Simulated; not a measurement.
All-electron atom: Xe4+ in [Kr] 4d(3/2: 4, 5/2: 5) 5s2 5p(1/2: 2, 3/2: 1) (not the ground configuration).

All-electron calculation, Dirac Kohn-Sham, relativistic LDA (MacDonald-Vosko exchange, VWN5 correlation), spin-unpolarised, spherical densities, finite nucleus; Fermi nuclear charge, rms radius 4.7859 fm. Program: a radial shooting solver on a logarithmic mesh with Libxc functionals.

Energy parts (eV):
part                       energy
total                 -202101.620
kinetic                214083.938
electron-nucleus      -488580.353
Hartree                 76968.117
exchange-correlation    -4573.323

Orbitals (lengths in bohr, moments of r in powers of bohr):
orbital	occ.	eigenvalue (eV)	<r>	small-component weight
1s1/2	2	-34198.05	0.02676	3.94e-02
2s1/2	2	-5377.668	0.1145	8.45e-03
2p1/2	2	-5062.919	0.09643	8.49e-03
2p3/2	4	-4741.472	0.1022	8.05e-03
3s1/2	2	-1145.948	0.3070	2.52e-03
3p1/2	2	-1013.920	0.2968	2.47e-03
3p3/2	4	-952.7895	0.3084	2.35e-03
3d3/2	4	-718.4944	0.2789	2.23e-03
3d5/2	6	-705.5005	0.2826	2.20e-03
4s1/2	2	-251.5479	0.7138	7.50e-04
4p1/2	2	-204.3516	0.7404	6.90e-04
4p3/2	4	-191.8004	0.7675	6.51e-04
4d3/2	4	-114.6297	0.8504	5.17e-04
4d5/2	5	-112.5383	0.8603	5.07e-04
5s1/2	2	-64.6911	1.671	1.74e-04
5p1/2	2	-51.6246	1.844	1.45e-04
5p3/2	1	-49.5708	1.905	1.37e-04

The highest occupied level is 5p3/2 at -49.571 eV. The density falls to 0.001 e/bohr^3 at r = 3.44 bohr.

The run behind this took 0.13 s on one thread (processor not recorded).
